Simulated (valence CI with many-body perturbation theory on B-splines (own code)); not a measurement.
Fm⁶¹⁺: E2, M1 decay

Calculated by configuration interaction combined with many-body perturbation theory (CI+MBPT): three valence electrons over a frozen Dirac-Fock core [Kr], a basis of 9 s, 9 p, 10 d, 8 f, 5 g, 3 h, 1 i functions for each j, with the one-electron correlation potential Σ1, the two-electron term Σ2, the three-electron term Σ3, Breit, model QED; selected CI, second order for the rest (own B-spline code, finite nucleus).

No measured spectrum was set against this ion. As an estimate, large intervals hold to a few tenths of a per cent, small ones and those within an open d or f shell to about a per cent. The list stops below the first excitations out of the core. Only levels of the ground parity were solved; by the run's estimate the other parity begins above the list, which can be wrong where configurations are misplaced.

Lines 1 to 36 of 36 in falling wavelength, among levels below 209.16 eV, chosen from the decays that carry over 1 % of a level's rate. Wavelengths and rates use the calculated energies. Electric multipoles are in the length gauge, E1 and E2 with the static RPA response of the core. S is in atomic units (e²a₀⁴ for E2 and M2, e²a₀⁶ for E3), for M1 in squared Bohr magnetons. Weak lines are less certain than strong ones. Lines between different terms over intervals too small for the method are left out, as are lines whose strength nearly cancels. The highest levels of a list are the least certain.

Levels are named by their leading jj configuration (3d3/2^4 stands for four electrons in 3d with j = 3/2), which in mixed levels can hold well under half, so a name can repeat and another be missing. Letters in brackets count levels of one name in rising energy.

| λ vac (Å) | Upper | Lower | Type | A (s⁻¹) | S (a.u.) |
| --- | --- | --- | --- | --- | --- |
| 2002 | (4d3/2^2 4d5/2) J=9/2 | (4d3/2^2 4d5/2) J=5/2 [a] | E2 | 1.97e-04 | 5.64e-05 |
| 1898 | (4d3/2^2 4d5/2) J=7/2 | (4d3/2^2 4d5/2) J=5/2 [a] | M1 | 1.38e+03 | 2.81e+00 |
| 693.2 | (4d3/2^2 4d5/2) J=5/2 [b] | (4d3/2^2 4d5/2) J=3/2 | M1 | 5.33e+03 | 3.95e-01 |
| 165.3 | (4d3/2 4d5/2^2) J=3/2 [a] | (4d3/2^2 4d5/2) J=5/2 [b] | M1 | 3.79e+05 | 2.54e-01 |
| 161.1 | (4d3/2 4d5/2^2) J=5/2 [a] | (4d3/2^2 4d5/2) J=5/2 [b] | M1 | 1.83e+06 | 1.70e+00 |
| 149.2 | (4d3/2 4d5/2^2) J=7/2 [b] | (4d3/2^2 4d5/2) J=5/2 [b] | M1 | 6.04e+05 | 5.95e-01 |
| 148.7 | (4d3/2 4d5/2^2) J=5/2 [b] | (4d3/2^2 4d5/2) J=5/2 [b] | M1 | 2.22e+06 | 1.62e+00 |
| 148.0 | (4d3/2 4d5/2^2) J=7/2 [a] | (4d3/2^2 4d5/2) J=7/2 | M1 | 2.23e+06 | 2.14e+00 |
| 145.6 | (4d3/2^2 4d5/2) J=5/2 [a] | (4d3/2^3) J=3/2 | M1 | 6.92e+06 | 4.75e+00 |
| 142.3 | (4d3/2 4d5/2^2) J=9/2 | (4d3/2^2 4d5/2) J=7/2 | M1 | 2.47e+06 | 2.65e+00 |
| 141.8 | (4d3/2 4d5/2^2) J=9/2 | (4d3/2^2 4d5/2) J=9/2 | M1 | 4.37e+06 | 4.62e+00 |
| 140.3 | (4d3/2^2 4d5/2) J=3/2 | (4d3/2^3) J=3/2 | M1 | 5.36e+06 | 2.19e+00 |
| 138.5 | (4d3/2 4d5/2^2) J=3/2 [a] | (4d3/2^2 4d5/2) J=1/2 | M1 | 1.33e+06 | 5.24e-01 |
| 137.3 | (4d3/2 4d5/2^2) J=7/2 [a] | (4d3/2^2 4d5/2) J=5/2 [a] | M1 | 9.29e+06 | 7.12e+00 |
| 135.7 | (4d3/2 4d5/2^2) J=1/2 | (4d3/2^2 4d5/2) J=1/2 | M1 | 7.93e+06 | 1.47e+00 |
| 135.5 | (4d3/2 4d5/2^2) J=5/2 [a] | (4d3/2^2 4d5/2) J=7/2 | M1 | 2.71e+05 | 1.50e-01 |
| 135.2 | (4d3/2^2 4d5/2) J=7/2 | (4d3/2^3) J=3/2 | E2 | 8.41e+03 | 2.71e-03 |
| 135.1 | (4d3/2^2 4d5/2) J=1/2 | (4d3/2^3) J=3/2 | M1 | 1.97e+06 | 3.60e-01 |
| 135.1 | (4d3/2^2 4d5/2) J=1/2 | (4d3/2^3) J=3/2 | E2 | 2.05e+04 | 1.65e-03 |
| 133.4 | (4d3/2 4d5/2^2) J=3/2 [a] | (4d3/2^2 4d5/2) J=3/2 | M1 | 7.56e+06 | 2.66e+00 |
| 133.3 | (4d3/2 4d5/2^2) J=11/2 | (4d3/2^2 4d5/2) J=9/2 | M1 | 2.57e+06 | 2.70e+00 |
| 130.8 | (4d3/2 4d5/2^2) J=1/2 | (4d3/2^2 4d5/2) J=3/2 | M1 | 5.33e+05 | 8.84e-02 |
| 130.7 | (4d3/2 4d5/2^2) J=5/2 [a] | (4d3/2^2 4d5/2) J=3/2 | M1 | 4.47e+06 | 2.22e+00 |
| 129.8 | (4d3/2 4d5/2^2) J=3/2 [b] | (4d3/2^2 4d5/2) J=5/2 [b] | M1 | 3.93e+06 | 1.27e+00 |
| 129.0 | (4d3/2 4d5/2^2) J=3/2 [a] | (4d3/2^2 4d5/2) J=5/2 [a] | M1 | 3.18e+06 | 1.01e+00 |
| 127.0 | (4d3/2 4d5/2^2) J=7/2 [b] | (4d3/2^2 4d5/2) J=7/2 | M1 | 1.39e+06 | 8.47e-01 |
| 126.6 | (4d3/2 4d5/2^2) J=5/2 [b] | (4d3/2^2 4d5/2) J=7/2 | M1 | 1.88e+06 | 8.47e-01 |
| 126.6 | (4d3/2 4d5/2^2) J=7/2 [b] | (4d3/2^2 4d5/2) J=9/2 | M1 | 1.06e+06 | 6.37e-01 |
| 126.4 | (4d3/2 4d5/2^2) J=5/2 [a] | (4d3/2^2 4d5/2) J=5/2 [a] | M1 | 7.66e+05 | 3.44e-01 |
| 119.0 | (4d3/2 4d5/2^2) J=7/2 [b] | (4d3/2^2 4d5/2) J=5/2 [a] | M1 | 1.85e+05 | 9.25e-02 |
| 118.7 | (4d3/2 4d5/2^2) J=5/2 [b] | (4d3/2^2 4d5/2) J=5/2 [a] | M1 | 1.39e+05 | 5.16e-02 |
| 116.7 | (4d3/2^2 4d5/2) J=5/2 [b] | (4d3/2^3) J=3/2 | M1 | 4.25e+05 | 1.50e-01 |
| 116.7 | (4d3/2^2 4d5/2) J=5/2 [b] | (4d3/2^3) J=3/2 | E2 | 9.12e+03 | 1.06e-03 |
| 112.7 | (4d3/2 4d5/2^2) J=3/2 [b] | (4d3/2^2 4d5/2) J=1/2 | M1 | 7.43e+04 | 1.58e-02 |
| 109.3 | (4d3/2 4d5/2^2) J=3/2 [b] | (4d3/2^2 4d5/2) J=3/2 | M1 | 4.57e+05 | 8.86e-02 |
| 106.3 | (4d3/2 4d5/2^2) J=3/2 [b] | (4d3/2^2 4d5/2) J=5/2 [a] | M1 | 8.79e+05 | 1.57e-01 |

The calculation behind this took 99 s (wall time) on one thread of Arm Neoverse N1. The host was shared, so the time is rough.
